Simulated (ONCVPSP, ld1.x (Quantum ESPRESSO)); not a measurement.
# Pseudopotentials across the periodic table

Generated with ld1.x 7.5 (TM, RRKJ, ultrasoft, PAW), atompaw 4.2 or ONCVPSP 4.0.1. The cutoff is in Ry: for ld1.x and atompaw files where the sum of valence levels is converged to 10 mRy in a Bessel basis, for ONCV files where the hardest occupied wave has 1 mHa per electron of residual kinetic energy. The error is the largest all-electron minus pseudo excitation energy over each file’s own test configurations (ionisations up to +4, promotions, holes and added fractions of an electron), all of which were solved. The labels leave out finer settings (local radius, basis sizes, second energies), which also bear on the numbers. Spin-polarised tests are not counted. The rows are a selection from randomly drawn settings: files with unsolved tests, undetermined cutoffs or missed reference levels are left out.

A true bound ghost makes a file unfit for plane-wave use even where its test errors are small: the radial tests pick states by their node count and pass the ghost by.

| element | potential | cutoff (Ry) | largest error (meV) | bound ghosts |
| --- | --- | --- | --- | --- |
| B | ONCV, LDA (Perdew-Wang 92), scalar-relativistic, rc 1.60/1.60/1.40 (spd), local smoothed, core correction yes, reference 2s2, qcut 3.1/4.5/7.7, projectors 1/1/2 | 68 | -41 | none |
| Ni | ONCV, PW91, scalar-relativistic, rc 1.10/0.85/1.20 (spd), local smoothed, core correction yes, reference 3s2 3p6 3d8 4s2, qcut 8.6/8.5/15.5, projectors 2/2/2 | 158 | -3.5 | none |
| Cd | TM, PBE, fully relativistic, rc 1.90/1.60/1.55 (spd), local s, core correction yes, reference 4p6 4d10 5s2 5p0 | 80 | -1575 | none |
| Hg | ONCV, PBEsol, scalar-relativistic, rc 1.35/1.75/2.20/0.75 (spdf), local smoothed, core correction no, reference 4f14 5s2 5p6 5d10 6s1 6p1, qcut 10.1/8.3/6.7/24.2, projectors 2/2/1/1 | 487 | -661 | s, p, d |
| U | ONCV, PBEsol, fully relativistic, rc 2.70/2.55/3.00/1.80 (spdf), local smoothed, core correction no, reference 5f3 6s2 6p6 6d1 7s1.75 7p0.25, qcut 3.6/6.5/2.8/10.6, projectors 2/2/2/2 | 79 | -3.3 | none |

(1) Fill in the row for Se: ONCV, PBE, scalar-relativistic, rc 1.10/1.90 (sp), local smoothed, core correction no, reference 4s2 4p4, qcut 4.7/4.4, projectors 2/2.

(2) Fill in the row for Au: ONCV, LDA (Perdew-Zunger), scalar-relativistic, rc 1.50/1.25/2.30 (spd), local smoothed, core correction no, reference 5s2 5p6 5d9, qcut 6.1/6.7/7, projectors 3/1/2.

(3) Fill in the row for Mg: ONCV, PBE, scalar-relativistic, rc 1.40/0.70/1.55 (spd), local smoothed, core correction yes, reference 2s2 2p6 3s2, qcut 10.7/12.9/6.3, projectors 2/2/2.

Answers

(1) cutoff 340 Ry, largest error -76 meV, bound ghosts: s.

(2) cutoff 359 Ry, largest error +63 meV, bound ghosts: none.

(3) cutoff 386 Ry, largest error -204 meV, bound ghosts: none.

Cost: 8 timed runs behind this took 1.9 to 8.6 s of wall time each (median 3.6 s), on one thread (processor not recorded).
